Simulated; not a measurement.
All-electron atom: the scandium ion Sc13+ in [He] 2s2 2p4. Method: scalar-relativistic Kohn-Sham, PBEsol, spin-polarised, spherical densities, finite nucleus; open shells are filled with parallel spins first; Fermi nuclear charge, rms radius 3.5459 fm; computed with a radial shooting solver on a logarithmic mesh with Libxc functionals.

Radial electron density D(r) = 4 pi r^2 rho(r):

```
   r/bohr * D(r) (the largest magnitude, 24.5, reaches the edge; | marks zero)
 0.003883 | *
 0.004274 |  *
 0.004705 |  *
 0.005221 |   *
 0.005747 |    *
 0.006326 |     *
 0.006963 |      *
 0.007665 |       *
 0.008505 |        *
 0.009362 |          *
  0.01031 |            *
  0.01134 |              *
  0.01259 |                *
  0.01385 |                  *
  0.01525 |                     *
  0.01679 |                        *
  0.01848 |                           *
   0.0205 |                               *
  0.02257 |                                  *
  0.02484 |                                      *
  0.02735 |                                         *
   0.0301 |                                             *
   0.0334 |                                                *
  0.03677 |                                                  *
  0.04047 |                                                    *
  0.04455 |                                                      *
  0.04904 |                                                      *
  0.05441 |                                                     *
   0.0599 |                                                    *
  0.06593 |                                                  *
  0.07258 |                                               *
  0.07989 |                                            *
  0.08864 |                                        *
  0.09758 |                                     *
   0.1074 |                                  *
   0.1182 |                                 *
   0.1301 |                                *
   0.1444 |                                 *
    0.159 |                                   *
    0.175 |                                      *
   0.1926 |                                        *
    0.212 |                                          *
   0.2352 |                                           *
    0.259 |                                           *
    0.285 |                                         *
   0.3138 |                                     *
   0.3482 |                               *
   0.3832 |                         *
   0.4218 |                   *
   0.4643 |              *
   0.5111 |         *
   0.5672 |     *
   0.6243 |  *
   0.6872 | *
   0.7564 |*
   0.8327 *
   0.9239 *
    1.017 *
    1.119 *
```

D(r) has 2 maxima, at r = 0.0490, 0.241 bohr, and minima at 0.128 bohr, inside which lie 2.22 electrons.

Cost: the run behind this took 0.06 s of wall time on one thread (processor not recorded).
